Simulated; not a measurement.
Reactions of `[SiH3][SiH2][SiH2][SiH2][GeH2][SiH3]`.

Computed with an electronic-structure code on PBE0-D4/def2-TZVP structures; ΔE is electronic, products minus reactants. CBS: MP2 limit from def2 TZ/QZ plus the TZ coupled-cluster correction, frozen cores. This one scheme is used for every species. Functionals use def2-TZVPP. For Ge outer-core shells are correlated without core-valence functions, which leaves a few kJ/mol of doubt a bond. Scalar relativity is left out up to krypton. One conformer a species, not always the lowest. Close contacts that the SMILES don't draw, and that count in the energies: H···Al 2.01 Å in `[AlH2][SiH2][SiH2][SiH3]`.

```
                                                                                                                     reaction  HF/CBS(def2) (eV)  PBE-D4 (eV)  CCSD(T)/CBS(def2) (eV)
                          `[SiH3][SiH2][SiH2][SiH2][GeH2][SiH3]` + `C#CO` → `C#C[O][GeH2][SiH3]` + `[SiH3][SiH2][SiH2][SiH3]`              -0.43         0.06                   -0.03
                  `[SiH3][SiH2][SiH2][SiH2][GeH2][SiH3]` + `C=C=C(C)F` → `CC(F)=C=C[SiH3]` + `[SiH3][SiH2][SiH2][SiH2][GeH3]`               0.00         0.26                    0.20
                               `[SiH3][SiH2][SiH2][SiH2][GeH2][SiH3]` + H₂O → `[OH][GeH2][SiH3]` + `[SiH3][SiH2][SiH2][SiH3]`              -0.26         0.32                    0.27
            `[SiH3][SiH2][SiH2][SiH2][GeH2][SiH3]` + `[GeH3][GeH3]` → `[SiH3][GeH2][SiH2][GeH2][GeH3]` + `[SiH3][SiH2][SiH3]`              -0.22        -0.07                   -0.14
            `[SiH3][SiH2][SiH2][SiH2][GeH2][SiH3]` + `[SiH3][GeH3]` → `[SiH3][GeH2][SiH2][GeH2][SiH3]` + `[SiH3][SiH2][SiH3]`              -0.22        -0.07                   -0.13
                `[SiH3][SiH2][SiH2][SiH2][GeH2][SiH3]` + `C=C[SiH2]O` → `C=C[SiH2]O[SiH3]` + `[SiH3][SiH2][SiH2][SiH2][GeH3]`              -1.24        -0.60                   -0.82
`[SiH3][SiH2][SiH2][SiH2][GeH2][SiH3]` + `[SiH3][GeH2][SiH3]` → `[SiH3][SiH2][SiH2][SiH3]` + `[SiH3][GeH2][SiH2][GeH2][SiH3]`              -0.05         0.02                    0.02
                                         `[SiH3][SiH2][SiH2][SiH2][GeH2][SiH3]` → `[SiH3][SiH2][SiH2][SiH2][GeH3]` + `[SiH2]`               2.33         2.82                    2.72
`[SiH3][SiH2][SiH2][SiH2][GeH2][SiH3]` + `[AlH2][SiH2][GeH3]` → `[AlH2][SiH2][SiH2][SiH3]` + `[SiH3][GeH2][SiH2][SiH2][GeH3]`               0.08        -0.15                   -0.09
       `[SiH3][SiH2][SiH2][SiH2][GeH2][SiH3]` + `O[SiH2][SiH3]` → `[OH][GeH2][SiH3]` + `[SiH3][SiH2][SiH2][SiH2][SiH2][SiH3]`               0.81         0.70                    0.82
```

Largest T1 diagnostic: 0.014, for `[SiH3][SiH2][SiH2][SiH2][SiH2][SiH3]`.

Wall times of runs on species here (3 to 20 atoms): PBE-D4/def2-TZVPP single point (23 runs), 0.25 to 6 s each on 2 to 4 threads, plus one NVIDIA H100 GPU for 6 of the runs; PBE0-D4/def2-TZVPP single point (23 runs), 0.2 to 6.5 s each on 2 to 4 threads, plus one NVIDIA H100 GPU for 6 of the runs; PBE0-D4/def2-TZVP relaxation (23 runs), 0.8 s to 1.7 min each on 2 to 4 threads, plus one NVIDIA H100 GPU for 6 of the runs; CCSD(T)/def2-TZVPP single point (23 runs), 0.3 s to 10 min each on 2 to 4 threads, plus one NVIDIA H100 GPU for 8 of the runs; PBE0-D4/def2-TZVP vibrational analysis (16 runs), 0.8 s to 4 min each on 2 to 4 threads. They ran on various AMD EPYC, Arm Neoverse and Intel Xeon processors (where recorded). Some hosts and some GPUs were shared, and the program was a development build.
